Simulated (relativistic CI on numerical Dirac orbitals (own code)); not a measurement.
Calculated levels, Lr LXXXVII

Computed by Dirac-Coulomb-Breit CI, separate exchange-only KLI orbitals for each configuration, model QED, unscaled Slater integrals (own radial code, finite nucleus).

Configurations in the expansion (outside the closed core [Ne]): 3s2.3p5, 3s2.3p4.3d, 3s.3p6, 3s.3p5.3d, 3s.3p4.3d2, 3p6.3d, 3s2.3p3.3d.4p, 3s2.3p4.4s, 3s2.3p4.4p, 3s.3p4.3d.4s, 3p6.4s, 3s2.3p4.4d, 3s2.3p3.3d.4s, 3s2.3p2.3d2.4s, 3s.3p3.3d2.4s, 3s2.3p2.3d.4s2, 3s2.3p2.3d.4s.4p, 3s2.3p2.3d.4s.4d. Double excitations out of closed p, d and f shells are left out; levels of such configurations are missing from the list, as are those of other unlisted configurations, and high levels can miss mixing partners.

The lowest level is 3s2.3p5 2P°_3/2, with 100 % of that term; Hund's rules for 3s2.3p5 give 2P° with J = 3/2, in agreement.

| No. | Configuration | Term | J | E (eV) | % | Landé g | jj configuration (%) |
| --- | --- | --- | --- | --- | --- | --- | --- |
| 1 | 3s2.3p5 | 2P° | 3/2 | 0.00 | 100 | 1.305 | 3p3/2^3 (100) |
| 2 | 3p4(1D).3d | 2D | 3/2 | 359.40 | 34 | 1.160 | 3p3/2^2 3d3/2 (100) |
| 3 | 3p4(3P).3d | 4D | 5/2 | 370.05 | 32 | 1.126 | 3p3/2^2 3d3/2 (99) |
| 4 | 3p4(3P).3d | 4P | 1/2 | 371.45 | 53 | 1.790 | 3p3/2^2 3d3/2 (100) |
| 5 | 3p4(3P).3d | 2F | 7/2 | 371.58 | 38 | 1.079 | 3p3/2^2 3d3/2 (100) |
| 6 | 3p4(1S).3d | 2D | 3/2 | 405.64 | 66 | 0.808 | 3p3/2^2 3d3/2 (100) |
| 7 | 3p4(1D).3d | 2F | 7/2 | 724.22 | 49 | 1.229 | 3p3/2^2 3d5/2 (100) |
| 8 | 3p4(3P).3d | 4F | 9/2 | 726.48 | 67 | 1.233 | 3p3/2^2 3d5/2 (100) |
| 9 | 3p4(3P).3d | 2P | 1/2 | 742.22 | 64 | 1.057 | 3p3/2^2 3d5/2 (100) |
| 10 | 3p4(1S).3d | 2D | 5/2 | 772.92 | 55 | 1.190 | 3p3/2^2 3d5/2 (100) |
| 11 | 3p4(3P).3d | 2P | 3/2 | 784.38 | 45 | 1.191 | 3p3/2^2 3d5/2 (100) |
| 12 | 3p4(3P).3d | 2D | 5/2 | 791.21 | 65 | 1.188 | 3p3/2^2 3d5/2 (99) |
| 13 | 3s2.3p5 | 2P° | 1/2 | 1844.97 | 100 | 0.624 | 3p1/2 3p3/2^4 (100) |
| 14 | 3s.3p6 | 2S | 1/2 | 2165.04 | 55 | 1.510 | 3s (55) |
| 15 | 3p4(3P).3d | 4D | 1/2 | 2189.50 | 64 | 0.591 | 3p1/2 3p3/2^3 3d3/2 (83) |
| 16 | 3p4(3P).3d | 4F | 3/2 | 2201.14 | 37 | 0.875 | 3p1/2 3p3/2^3 3d3/2 (99) |
| 17 | 3p4(3P).3d | 4F | 5/2 | 2210.25 | 51 | 0.959 | 3p1/2 3p3/2^3 3d3/2 (100) |
| 18 | 3p4(1D).3d | 2G | 7/2 | 2210.74 | 60 | 0.979 | 3p1/2 3p3/2^3 3d3/2 (100) |
| 19 | 3p4(3P).3d | 2D | 5/2 | 2263.51 | 41 | 1.098 | 3p1/2 3p3/2^3 3d3/2 (100) |
| 20 | 3p4(1D).3d | 2P | 3/2 | 2270.08 | 34 | 1.181 | 3p1/2 3p3/2^3 3d3/2 (99) |
| 21 | 3p4(1D).3d | 2P | 1/2 | 2291.61 | 31 | 1.703 | 3p1/2 3p3/2^3 3d3/2 (72) |
| 22 | 3s.3p5.3d | 4P° | 1/2 | 2536.22 | 87 | 2.297 | 3s 3p3/2^3 3d3/2 (100) |
| 23 | 3s.3p5.3d | 4P° | 3/2 | 2553.42 | 46 | 1.359 | 3s 3p3/2^3 3d3/2 (99) |
| 24 | 3p4(3P).3d | 4D | 7/2 | 2556.55 | 47 | 1.286 | 3p1/2 3p3/2^3 3d5/2 (100) |
| 25 | 3s.3p5.3d | 4D° | 5/2 | 2561.94 | 40 | 1.186 | 3s 3p3/2^3 3d3/2 (100) |
| 26 | 3s.3p5.3d | 2F° | 7/2 | 2561.96 | 49 | 1.175 | 3s 3p3/2^3 3d3/2 (100) |
| 27 | 3p4(3P).3d | 2P | 3/2 | 2570.92 | 50 | 1.288 | 3p1/2 3p3/2^3 3d5/2 (100) |
| 28 | 3p4(1D).3d | 2G | 9/2 | 2574.78 | 67 | 1.156 | 3p1/2 3p3/2^3 3d5/2 (100) |
| 29 | 3p4(3P).3d | 2F | 5/2 | 2576.92 | 45 | 1.101 | 3p1/2 3p3/2^3 3d5/2 (100) |
| 30 | 3p4(1D).3d | 2D | 5/2 | 2586.37 | 50 | 1.263 | 3p1/2 3p3/2^3 3d5/2 (100) |

Energies count from the lowest computed level; ° marks odd parity. Percentages are summed over parent terms; the parents shown are those of the largest component, closed shells are left out there. Filled j subshells are mostly left out of the jj labels.

The mean weight of the leading LS term, summed over parents, in these 30 levels is 54 %, and that of the leading jj configuration (from the same eigenvectors) 97 %, so jj coupling describes them better and the LS labels are nominal.

At this charge energies of transitions that change n are usually good to better than 1 %, and those within a shell (Δn = 0) to a few per cent.

LS names give the leading component of a level, which can be under half, so a name can repeat, a term be missing and a line seem to break the LS rules.

The run behind this needed 2.4 s on one thread of Intel Xeon Platinum 8375C (Ice Lake). The host was shared with other jobs, which can slow a run.
